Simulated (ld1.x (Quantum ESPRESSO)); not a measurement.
## Before and after: TM semilocal potential for neptunium

ld1.x (Quantum ESPRESSO) 7.5 input, shortened:

```
&input
   title='Np', zed=93., rel=1, dft='PBESOL', iswitch=3,
   config='[Rn] 5f4 6d1 7s2 7p0'
 /
 &inputp
   pseudotype=1, tm=.true., lloc=2,
   nlcc=.false.
 /
4
7S  1  0   2.00   0.00  2.85  2.85  0.0
6P  2  1   6.00   0.00  1.95  1.95  0.0
5F  4  3   4.00   0.00  1.45  1.45  0.0
6D  3  2   1.00   0.00  4.20  4.20  0.0
 &test
   configts(1)='5f4 6p6 6d1 7s2 7p0'
 /
```

Change: all radii scaled by about 1.38 (s 3.92, p 2.68, d 5.80, f 2.00 bohr).

Cutoffs: the cutoffs (Ry, on a coarse ladder) from which the occupation-weighted sum of valence levels, in a spherical-Bessel basis at the reference potential, stays within 10 and 1 mRy of its value at 400 Ry; they do not see the model core or the augmentation charge, which bear on the density cutoff. Errors are all-electron minus pseudo energies relative to the spin-unpolarised reference configuration.

Task: How do hardness, ghosts and transferability respond?

Result: The potential gets softer (110 Ry and 140 Ry → 80 Ry and 90 Ry); of the 6 tests that both files solve, the error grows in 5 and shrinks in 1 by more than 15 % and 0.3 meV (median size 22.3 → 113.3 meV); neither file shows a bound ghost at the reference potential, the only one tested. A larger radius leaves more room for a smooth pseudo-wave, so fewer plane waves are needed. A semilocal file is local in each channel, so a ghost entry of none says nothing of the separable form that plane-wave codes build from it.

```csv
quantity,base,changed
"cutoff, loose",110 Ry,80 Ry
"cutoff, tight",140 Ry,90 Ry
loose cutoff by channel (10 mRy a level),"s 6 Ry, p 25 Ry, f 100 Ry, d 8 Ry","s 6 Ry, p 10 Ry, f 70 Ry, d 6 Ry"
bound ghosts,none,none
"tests counted (converged, no solver errors)",6 of 7,6 of 7
"error for 5f4 6p6 6d1 7s1 7p0, meV [ΔE 6.86 eV]",-5.4,-23
"error for 5f4 6p6 6d1 7s0 7p0, meV [ΔE 19.09 eV]",-27,-123
"error for 5f4 6p6 6d0 7s0 7p0, meV [ΔE 37.41 eV]",+13,+269
"error for 5f3 6p6 6d1 7s2 7p0, meV [ΔE 9.63 eV]",+33,+8.4
"error for 5f4 6p6 6d0 7s2 7p0, meV [ΔE 5.41 eV]",+17,+104
"error for 5f3 6p6 6d2 7s2 7p0, meV [ΔE 3.24 eV]",-37,-145
```

Base: Tests not counted: 5f4 6p6 6d0 7s2 7p1 (pseudo-atom not self-consistent, printed error -841 eV). ld1.x printed “convergence not achieved” for 4 of the counted tests; their residual had stalled under 1e-8, short of the target of 1e-14. Changed file: Tests not counted: 5f4 6p6 6d0 7s2 7p1 (an occupied level unbound or not found, printed error -28.8 eV). ld1.x printed “convergence not achieved” for 4 of the counted tests; their residual had stalled under 1e-8, short of the target of 1e-14.

Run times: of two timed runs behind this, the shorter needed 5.9 s of wall time and the longer 6.4 s, on one thread (processor not recorded).
